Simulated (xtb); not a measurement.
C4CoO4, quartet, geometry from GFN2-xTB of the parent state (such geometries of metal compounds can be far from the true shape) (the multiplicity is a formal guess); GFN0-xTB (xtb 6.7.1).

Input for xtb:
```
$ xtb mol.xyz --gfn 0 --chrg 0 --uhf 3 --json

# file mol.xyz
9

Co    -0.00000000     0.00000000    -0.00000000
O      1.34380130     1.24503415    -2.27102784
C      0.86099741     0.75018521    -1.36126207
O     -0.10742565    -1.32367666     2.59804143
C     -0.01698677    -0.80387044     1.58449758
O     -0.43982013    -2.49503246    -1.44735991
C     -0.31409387    -1.50642719    -0.88834170
O     -0.79655552     2.57367497     1.12034632
C     -0.52991678     1.56011242     0.66510619
```

What the program printed (banner, timings and long lists left out):

```
   ID    Z sym.   atoms
    1   27 Co     1
    2    8 O      2, 4, 6, 8
    3    6 C      3, 5, 7, 9

           -------------------------------------------------
          |                Calculation Setup                |
           -------------------------------------------------

           -------------------------------------------------
          |                 G F N 0 - x T B                 |
           -------------------------------------------------

          ...................................................
          :                      SETUP                      :
          :.................................................:
          :  # basis functions                  42          :
          :  # atomic orbitals                  41          :
          :  # shells                           19          :
          :  # electrons                        49          :
          :  electronic temp.          300.0000000     K    :
          :  accuracy                    1.0000000          :
          :  -> integral cutoff          0.2500000E+02      :
          :  -> integral neglect         0.1000000E-07      :
          ...................................................

         :::::::::::::::::::::::::::::::::::::::::::::::::::::
         ::                     SUMMARY                     ::
         :::::::::::::::::::::::::::::::::::::::::::::::::::::
         :: total energy             -25.169394568932 Eh    ::
         :: gradient norm              0.092075728295 Eh/a0 ::
         :: HOMO-LUMO gap              0.000000018066 eV    ::
         ::.................................................::
         :: H0 energy                -25.205788523376 Eh    ::
         :: repulsion energy           0.288910658418 Eh    ::
         :: electrostat energy        -0.199640335539 Eh    ::
         :: -> Gsolv                   0.000000000000 Eh    ::
         ::    -> Gsasa                0.000000000000 Eh    ::
         ::    -> Gshift               0.000000000000 Eh    ::
         :: dispersion energy         -0.003329692046 Eh    ::
         :: short-range corr.         -0.049546676390 Eh    ::
         :: add. restraining           0.000000000000 Eh    ::
         :: total charge               0.000000000000 e     ::
         :::::::::::::::::::::::::::::::::::::::::::::::::::::

           -------------------------------------------------
          |                Property Printout                |
[...]
                  HL-Gap            0.0000000 Eh            0.0000 eV
             Fermi-level            0.0000000 Eh            0.0000 eV

     #   Z          covCN         q      C6AA      α(0)
     1  27 Co       3.522     1.078   111.736    22.005
     2   8 O        0.856    -0.177    17.629     5.634
     3   6 C        1.738    -0.093    34.477     9.488
     4   8 O        0.856    -0.177    17.629     5.634
     5   6 C        1.738    -0.093    34.477     9.488
     6   8 O        0.856    -0.177    17.629     5.634
     7   6 C        1.738    -0.093    34.477     9.488
     8   8 O        0.856    -0.177    17.629     5.634
     9   6 C        1.738    -0.093    34.477     9.488

 Mol. C6AA /au·bohr⁶  :       2542.630501
 Mol. C8AA /au·bohr⁸  :      88864.861684
 Mol. α(0) /au        :         82.490860

Wiberg/Mayer (AO) data.
largest (>0.10) Wiberg bond orders for each atom

 ---------------------------------------------------------------------------
     #   Z sym  total        # sym  WBO       # sym  WBO       # sym  WBO
 ---------------------------------------------------------------------------
     1  27 Co   5.005 --     9 C    1.049     7 C    1.049     3 C    1.049
                             5 C    1.049     2 O    0.202     8 O    0.202
                             4 O    0.202     6 O    0.202
     2   8 O    2.478 --     3 C    2.162     1 Co   0.202
     3   6 C    3.466 --     2 O    2.162     1 Co   1.049
     4   8 O    2.478 --     5 C    2.162     1 Co   0.202
     5   6 C    3.466 --     4 O    2.162     1 Co   1.049
     6   8 O    2.478 --     7 C    2.162     1 Co   0.202
     7   6 C    3.466 --     6 O    2.162     1 Co   1.049
     8   8 O    2.478 --     9 C    2.162     1 Co   0.202
     9   6 C    3.466 --     8 O    2.162     1 Co   1.049
 ---------------------------------------------------------------------------

Topologies differ in total number of bonds
Writing topology from bond orders to xtbtopo.mol

 dipole moment from electron density (au)
     X       Y       Z
   0.0000  -0.0000  -0.0000  total (Debye):    0.000

           -------------------------------------------------
          | TOTAL ENERGY              -25.169394568932 Eh   |
          | GRADIENT NORM               0.092075728295 Eh/α |
          | HOMO-LUMO GAP               0.000000018066 eV   |
           -------------------------------------------------

normal termination of xtb
```
